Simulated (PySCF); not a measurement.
## Two-dimensional NMR puzzle

Compound of formula C$_{6}$H$_{10}$ClFSi. Correlations simulated from computed shifts and the bond graph:

HSQC (one-bond C–H):
```tsv
δH	δC
6.08	150.0
5.70	114.7
5.36	114.7
3.16	32.3
2.21	31.8
1.84	31.8
```

COSY cross peaks (H two or three bonds apart, from the bond graph; peaks can be absent where the dihedral angle is near 90°):
```tsv
δH	δH
6.08	5.70
6.08	5.36
5.70	5.36
4.52	3.16
4.52	2.21
4.52	1.84
2.21	1.84
```

HMBC (two and three bonds, from the bond graph):
```tsv
δH	δC
6.08	114.7, 95.0, 31.8
5.70	150.0, 95.0
5.36	150.0, 95.0
4.52	95.0, 32.3, 31.8
3.16	31.8
2.21	150.0, 95.0, 32.3, 31.8
1.84	150.0, 95.0, 32.3, 31.8
```

Carbons without hydrogens: δ 95.0.

[PySCF 2.14: shielding tensors at PBE0/pcSseg-1 (GIAO); GFN2-xTB structure; rapidly exchanging positions averaged; one computed conformer; relativity neglected; isolated molecule]

Scale: TMS for ¹H and ¹³C (reference shieldings calculated alike).

Exchangeable hydrogens are left out of these lists.

Work out the connectivity.

## Answers

SMILES C=C[C@]1(F)C[Si@@H](CCl)C1.

Numbering as in the mapped SMILES `[CH2:1]=[CH:2][C@:3]1([F:4])[CH2:5][Si@@H:6]([CH2:7][Cl:8])[CH2:9]1`. Each H is labelled by its parent atom. Ha(C1) is cis to C3; Ha(C5), Ha(C9) are cis to C7 on the ring; Hb(C1) is trans to C3; Hb(C5), Hb(C9) are trans to C7 on the ring.

1. δC 150.0 is C2, an alkene CH (δH 6.08).
2. δC 114.7 is C1, a terminal =CH2 carbon (δH 5.70, 5.36).
3. δC 95.0 is C3, an allylic fully substituted sp3 carbon bonded to F.
4. δC 32.3 is C7, an sp3 CH2 bonded to Cl and Si (δH 3.16).
5. δC 31.8 is C5/C9, an sp3 CH2 bonded to Si (δH 1.84, 2.21).
6. HMBC from δH 6.08 reaches the proton-free carbon C3.
7. HMBC from δH 5.70 reaches the proton-free carbon C3.
8. HMBC from δH 5.36 reaches the proton-free carbon C3.
9. HMBC from δH 4.52 reaches the proton-free carbon C3.
10. COSY links 6.08–5.70, 6.08–5.36, 5.70–5.36, 4.52–3.16, 4.52–2.21, 4.52–1.84.

The data come from this structure; uniqueness wasn't tested.

Carbons that carry Cl, above all several Cl atoms, come out too deshielded, partly because spin–orbit coupling is missing. Shifts are as computed. Against solution values, carbons near 30 ppm lie about +3 ppm off and those near 130 ppm about +5 ppm; carbons on Cl a further +6 ppm. Of 1309 compounds with measured shifts, 239 miss one by over three times the rms of a fit or turn the order of signals round; such compounds aren't used in these exercises.

Time and hardware: the PBE0/pcSseg-1 NMR shielding run behind this (19 atoms in its input) needed 82 s (wall time) on one thread of Arm Neoverse N1, with a peak memory of 1 GiB. The host was shared, so the time is rough.
